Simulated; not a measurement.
Reaction (hydrogenolysis of the Si–C bond): `SC[SiH2][SbH2]` + H₂ → `[SiH3][SbH2]` + CH₃SH

Calculated with an electronic-structure code (gas phase, PBE0-D4/def2-TZVP geometries, no zero-point term in ΔE). CBS: MP2 limit from def2 TZ/QZ plus the TZ coupled-cluster correction, frozen cores. This one scheme is used for every species. DFT in def2-TZVPP. B3LYP here is the variant with VWN-RPA as its local correlation; programs differ in this. Elements past krypton have def2 core potentials. For Sb outer-core shells are correlated without core-valence functions, which leaves a few kJ/mol of doubt a bond. One conformer a species, not always the lowest.

`SC[SiH2][SbH2]`:

Z-matrix (Å, degrees):
```
C
Si 1 1.880
S 1 1.813 2 111.5
H 1 1.093 2 109.1 3 116.2
H 1 1.092 2 112.0 3 -125.2
Sb 2 2.578 1 113.4 3 178.0
H 2 1.486 1 109.5 3 -60.3
H 2 1.490 1 108.6 3 57.9
H 3 1.343 1 97.2 2 -53.1
H 6 1.710 2 90.5 1 -44.9
H 6 1.710 2 90.5 1 46.5
```

H₂:

```xyz
2

H    -0.280   -0.095   -0.228
H     0.280    0.095    0.228
```

`[SiH3][SbH2]`:

```xyz
7

Si    0.633    0.125   -0.699
Sb   -0.591    0.462    1.540
H     2.057   -0.199   -0.419
H     0.580    1.397   -1.467
H     0.041   -0.962   -1.520
H    -0.615   -1.224    1.814
H    -2.106    0.401    0.753
```

CH₃SH:

Z-matrix (Å, degrees):
```
C
S 1 1.806
H 1 1.089 2 111.5
H 1 1.089 2 111.5 3 -123.8
H 1 1.090 2 106.2 3 118.1
H 2 1.342 1 97.1 3 61.9
```

Is it downhill or uphill in electronic energy at CCSD(T)/CBS, and by how much? (An estimate is asked.)

The program gave: Downhill: ΔE = -4.6 kcal/mol.

What do these levels give: PBE-D4, r2SCAN-D4, B3LYP-D4, PBE, PBE0, HF/def2-TZVPP, SCS-MP2/def2-TZVPP, CCSD(T)/def2-TZVPP, MP2/def2-QZVPP, SCS-MP2/def2-QZVPP, HF/CBS(def2), CCSD/CBS(def2)? (An estimate is asked.)

Computed: PBE-D4 -4.2, r2SCAN-D4 -4.8, B3LYP-D4 -5.6, PBE -6.4, PBE0 -7.3, HF/def2-TZVPP -13.1, SCS-MP2/def2-TZVPP -5.5, CCSD(T)/def2-TZVPP -5.5, MP2/def2-QZVPP -2.8, SCS-MP2/def2-QZVPP -5.0, HF/CBS(def2) -13.1, CCSD/CBS(def2) -6.1 kcal/mol.

Largest T1 diagnostic among the species: 0.014.

From PBE to PBE0 (25 % exact exchange), in def2-TZVPP and without D4, ΔE moves by −0.9 kcal/mol. In def2-TZVPP, CCSD(T) changes the Hartree–Fock value by +7.6 kcal/mol (the triples alone add +1.5 kcal/mol) and MP2 changes it by +9.7 kcal/mol.

Wall times of runs on species here (2 to 11 atoms): PBE0-D4/def2-TZVPP single point (4 runs), 0.05 to 4.1 s each on 2 to 4 threads; B3LYP-D4/def2-TZVPP single point (4 runs), 0.1 to 6.5 s each on 2 to 4 threads; r2SCAN-D4/def2-TZVPP single point (4 runs), 0.2 to 6.5 s each on 2 to 4 threads; PBE0-D4/def2-TZVP vibrational analysis (3 runs), 0.15 to 92 s each on 2 to 4 threads; PBE0-D4/def2-TZVP relaxation (4 runs), 0.15 to 36 s each on 2 to 4 threads; MP2/def2-QZVPP single point, 27 s on 4 threads. They ran on Arm Neoverse V1 or Intel Xeon 6975P-C (where recorded). Some hosts were shared, so the times are rough. The program was a development build.
